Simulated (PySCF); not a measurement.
methyl(silyloxy)silane (CH8OSi2), SMILES C[SiH2]O[SiH3]. Heavy atoms are numbered as in [SiH3:1][O:2][SiH2:3][CH3:4]. Hydrogens are named by the atom that carries them.

The structure is a stationary point at PBE0-D3(BJ)/def2-SVP. One conformer was computed; it need not be the lowest.

The numbers are results of ωB97X/def2-TZVP (PySCF), not measurements.

Atomic charges (e), one atom of each kind:

```csv
atom,IAO,Mulliken,meta-Löwdin
Si1 (SiH3),0.92,0.34,0.78
O2,-0.90,-0.42,[?]
Si3 (SiH2),1.07,0.43,0.92
C4 (CH3),-0.74,-0.48,[?]
H on Si1,-0.16,-0.05,-0.12
H on Si3,-0.17,-0.06,[?]
H on C4,0.16,0.13,0.13
```

### Question
Fill in the missing entries. (Estimate from the structure and the level; the computed values follow.)

### Answer

- O2, meta-Löwdin: -0.85
- C4 (CH3), meta-Löwdin: -0.61
- H on Si3, meta-Löwdin: -0.14

Computed Mayer and Wiberg (Löwdin basis) orders of the bonds:
```tsv
bond	Mayer	Wiberg
Si1–O2	1.12	1.60
O2–Si3	1.08	1.54
Si3–C4	1.00	1.25
```
